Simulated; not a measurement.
Ru(AsH3)2(CO)3 (C3H6As2O3Ru), relaxed as a triplet with UKS PBE0-D4/def2-SVP, starting from the PBE0-D4/def2-SVP geometry of the neutral singlet. Force threshold 0.02 eV/Å.

In the def2 sets Ru takes a core potential; there is no spin–orbit coupling. At PBE0-D4/def2-SVP a singlet of charge 0 lies 1.52 eV below the triplet, each at its own geometry.

Start:

```tsv
atom	x (Å)	y (Å)	z (Å)
Ru1	0.0003	-0.0006	0.0021
As2	-0.5233	0.5753	-2.2738
H3	-0.2254	1.9718	-2.7716
H4	-1.9550	0.4814	-2.7513
H5	0.1266	-0.1944	-3.4016
As6	0.5246	-0.5759	2.2783
H7	-0.5748	-0.5736	3.3164
H8	1.5340	0.2536	3.0395
H9	1.0999	-1.9402	2.5846
C10	0.7242	1.7491	0.2749
O11	1.1614	2.8036	0.4333
C12	1.1274	-1.4165	-0.6182
O13	1.8032	-2.2699	-0.9968
C14	-1.8527	-0.3333	0.3419
O15	-2.9705	-0.5302	0.5424
```

```csv
step,energy (eV),largest force component (eV/Å),SCF passes
1,-133566.6787,2.469,95
2,-133567.7651,0.688,34
3,-133568.0384,0.365,30
4,-133568.1351,0.514,29
5,-133568.1966,1.209,30
6,-133568.2407,1.202,29
7,-133568.3040,0.463,30
8 (rejected),-133568.3027,1.247,32
9,-133568.3467,0.346,30
10,-133568.3486,0.478,31
11,-133568.3519,0.202,29
12,-133568.3616,0.105,26
13,-133568.3643,0.041,27
14,-133568.3687,0.116,27
15 (rejected),-133568.3675,0.488,26
16,-133568.3752,0.147,28
17,-133568.3825,0.190,27
18,-133568.3898,0.389,28
19,-133568.3993,0.363,28
20,-133568.4072,0.086,27
21,-133568.4083,0.082,28
22,-133568.4091,0.117,27
23,-133568.4108,0.033,27
24 (rejected),-133568.4106,0.061,28
25,-133568.4110,0.010,20
```

Force components are those of the run's own axes.

End:

```
atom   x (Å)   y (Å)   z (Å)
 Ru1  -0.280   0.193  -0.141
 As2  -0.679   0.835  -2.485
  H3  -0.343   2.230  -2.973
  H4  -2.072   0.775  -3.081
  H5   0.018   0.091  -3.607
 As6   0.199  -0.401   2.840
  H7  -0.013  -0.603   4.354
  H8   1.446   0.443   3.047
  H9   0.989  -1.693   2.700
 C10   1.071   1.554   0.175
 O11   1.941   2.296   0.282
 C12   0.881  -1.228  -0.493
 O13   1.595  -2.099  -0.727
 C14  -1.920  -0.850   0.038
 O15  -2.835  -1.542   0.073
```

By distances, no bond broke or formed. The bond that changes most is Ru1–As6, from 2.41 to 3.08 Å (atoms count from 1).

No frequencies were taken in this run, so the end may be a saddle point.

Hardware: 2 threads of AMD EPYC 7R13 on a shared host and a share (18 GiB) of an NVIDIA H100 80GB HBM3. Wall time 83 s, peak host memory 1.1 GiB.
